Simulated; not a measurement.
Program: an electronic-structure code.

Input:

```yaml
crystal:
  periodic: [false, false, false]
  atoms:
    - { symbol: B, position_ang: [0.141371, 0.251592, 0.197768] }
    - { symbol: C, position_ang: [0.10541, 0.408913, 1.765732] }
    - { symbol: H, position_ang: [-0.667145, -0.229969, 2.221576] }
    - { symbol: H, position_ang: [1.070903, 0.193383, 2.24699] }
    - { symbol: H, position_ang: [-0.166766, 1.447029, 2.022516] }
    - { symbol: "N", position_ang: [1.290655, 0.436107, -0.576746] }
    - { symbol: H, position_ang: [1.280867, 0.328758, -1.582082] }
    - { symbol: H, position_ang: [2.211622, 0.530637, -0.175676] }
    - { symbol: F, position_ang: [-1.025904, 0.064362, -0.459109] }
    - { symbol: O, position_ang: [0.161601, -2.547543, 0.566696] }
    - { symbol: C, position_ang: [-0.858701, -3.069683, -0.242674] }
    - { symbol: H, position_ang: [-1.293665, -3.999974, 0.169808] }
    - { symbol: H, position_ang: [-1.671031, -2.343987, -0.424583] }
    - { symbol: H, position_ang: [-0.412147, -3.317364, -1.216964] }
    - { symbol: H, position_ang: [-0.213672, -2.329963, 1.425047] }
basis:
  gaussian: { orbitals: def2-SVP }
hamiltonian:
  xc: pbe0
  dispersion: d4
neb:
  order_check: false
  images: 9
  f_tol: 0.05
  max_iterations: 8
  final_atoms:
    - { symbol: B, position: [0.34198725, -0.68248573, -0.80583565] }
    - { symbol: C, position: [-0.16962778, -0.13157153, 2.45027422] }
    - { symbol: H, position: [-0.78537087, -0.39540125, 3.3216468] }
    - { symbol: H, position: [0.56362743, 0.63485676, 2.7377049] }
    - { symbol: H, position: [-0.81136607, 0.26069584, 1.65030208] }
    - { symbol: "N", position: [1.57116862, -0.02394613, -0.94402015] }
    - { symbol: H, position: [2.45304134, -0.49859228, -0.82212391] }
    - { symbol: H, position: [1.6360378, 0.95893905, -1.16198234] }
    - { symbol: F, position: [-0.80088323, 0.01037475, -0.97119489] }
    - { symbol: O, position: [0.29278092, -2.00868886, -0.50997207] }
    - { symbol: C, position: [-0.92670501, -2.67381091, -0.31647351] }
    - { symbol: H, position: [-0.77598431, -3.7451846, -0.51803198] }
    - { symbol: H, position: [-1.27721691, -2.56517067, 0.72521747] }
    - { symbol: H, position: [-1.7181383, -2.29508366, -0.98419026] }
    - { symbol: H, position: [0.36004712, -1.02263277, 2.08697827] }
  initial_path: idpp
```

Run as:

```bash
$ dft run input.yaml --threads 4 --pin off --max-ram 5120MiB --backend cpu --events-out ev --progress --plain --runs-dir out
```

Task: What does the program answer?

Result: The input was rejected before any iteration.

```
Error: 15 input errors — fix all and re-run
  1. invalid value for `neb.final_atoms`: atom 0 takes position alone, and under basis.gaussian position_ang alone
  2. invalid value for `neb.final_atoms`: atom 1 takes position alone, and under basis.gaussian position_ang alone
  3. invalid value for `neb.final_atoms`: atom 2 takes position alone, and under basis.gaussian position_ang alone
  4. invalid value for `neb.final_atoms`: atom 3 takes position alone, and under basis.gaussian position_ang alone
  5. invalid value for `neb.final_atoms`: atom 4 takes position alone, and under basis.gaussian position_ang alone
  6. invalid value for `neb.final_atoms`: atom 5 takes position alone, and under basis.gaussian position_ang alone
  7. invalid value for `neb.final_atoms`: atom 6 takes position alone, and under basis.gaussian position_ang alone
[...]
 13. invalid value for `neb.final_atoms`: atom 12 takes position alone, and under basis.gaussian position_ang alone
 14. invalid value for `neb.final_atoms`: atom 13 takes position alone, and under basis.gaussian position_ang alone
 15. invalid value for `neb.final_atoms`: atom 14 takes position alone, and under basis.gaussian position_ang alone
```

The PBE0-D4/def2-SVP path search behind this (15 atoms in its input) lasted 0.02 s of wall time on 4 threads of Arm Neoverse V2. The host was shared, so the time is rough. The program was a development build.
